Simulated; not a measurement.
Total energies of (H2Al-mu-NHMe)3 (C3H18Al3N3) from the program at PBE0-D4/def2-TZVP, gas phase (1 Eh = 27.2114 eV = 2625.5 kJ/mol). The reference geometry is relaxed at PBE-D4/def2-SVP.

```xyz
27

Al   -0.440    2.090   -0.312
H    -0.092    2.583   -1.802
H    -0.942    3.117    0.823
N     1.144    1.142    0.389
C     2.346    2.013    0.262
Al    1.498   -0.615   -0.427
H     2.869   -1.188    0.195
H     1.291   -0.467   -2.017
N     0.004   -1.743    0.223
C     0.413   -2.770    1.222
Al   -1.525   -0.730    0.947
H    -2.808   -1.703    0.968
H    -0.984   -0.013    2.286
N    -1.817    0.667   -0.408
C    -2.076    0.126   -1.770
H     0.958    0.994    1.396
H     2.187    3.008    0.731
H     2.562    2.183   -0.813
H     3.242    1.547    0.723
H    -0.339   -2.243   -0.612
H     0.798   -2.265    2.131
H     1.222   -3.422    0.837
H    -0.444   -3.409    1.526
H    -2.679    1.141   -0.089
H    -1.131   -0.272   -2.193
H    -2.831   -0.689   -1.752
H    -2.426    0.918   -2.463
```

```json
{"state": "charge 0 singlet", "geometry": "reference", "energy (Eh)": "-1016.32116"}
{"state": "charge 1 doublet", "geometry": "reference", "energy (Eh)": "-1015.98107"}
{"state": "charge -1 doublet", "geometry": "reference", "energy (Eh)": "-1016.28096"}
{"state": "free Al atom (doublet)", "geometry": "–", "energy (Eh)": "-242.24894"}
{"state": "free H atom (doublet)", "geometry": "–", "energy (Eh)": "-0.50104"}
{"state": "free N atom (quartet)", "geometry": "–", "energy (Eh)": "-54.54382"}
{"state": "free C atom (triplet)", "geometry": "–", "energy (Eh)": "-37.80537"}
```

Question: Work out the vertical ionisation energy to the doublet.

Answer: E(charge 1 doublet) − E(charge 0 singlet) = -1015.98107 − (-1016.32116) = 0.34009 Eh = 9.25 eV. For comparison, −ε of the highest occupied level is 7.61 eV at this level, 1.64 eV less.

Question: Work out the vertical electron affinity, to the doublet.

Answer: E(charge 0 singlet) − E(charge -1 doublet) = -1016.32116 − (-1016.28096) = -0.04020 Eh = -1.09 eV; negative, so the extra electron isn't bound. The basis lacks diffuse functions, which makes affinities too small.

Question: Give the fundamental gap IE − EA, the Mulliken electronegativity (IE + EA)/2 and the hardness (IE − EA)/2.

Answer: From the values in Eh: IE − EA = 0.34009 − (-0.04020) = 0.38029 Eh = 10.35 eV; (IE + EA)/2 = 4.08 eV; (IE − EA)/2 = 5.17 eV. The HOMO–LUMO gap of the same run is 7.59 eV, 2.76 eV smaller than the fundamental gap.

Question: What is the binding energy per atom against free atoms?

Answer: Atoms: 3 × (-242.24894) + 18 × (-0.50104) + 3 × (-54.54382) + 3 × (-37.80537) = -1012.81311 Eh. Binding: -1012.81311 − (-1016.32116) = 3.50805 Eh = 95.46 eV, or 3.54 eV for each of 27 atoms (no zero-point energy, no counterpoise term).

At PBE0-D4/def2-TZVP the highest occupied level of the charge -1 doublet lies above zero (up to 2.32 eV). By energy differences it is unbound by 1.09 eV (vertical, to the charge 0 singlet, at PBE0-D4/def2-TZVP) and held by the finite basis.

Timing: 3 timed runs behind this (PBE0-D4/def2-TZVP single point; inputs of 27 atoms) took 17 s to 3 min of wall time each, on 4 threads of Arm Neoverse V2. Launch command: `dft run in.yaml --threads 4 --pin off --events-out ev --progress --plain --max-ram 6963MiB`. The hosts were shared with other jobs. The program was a development build.
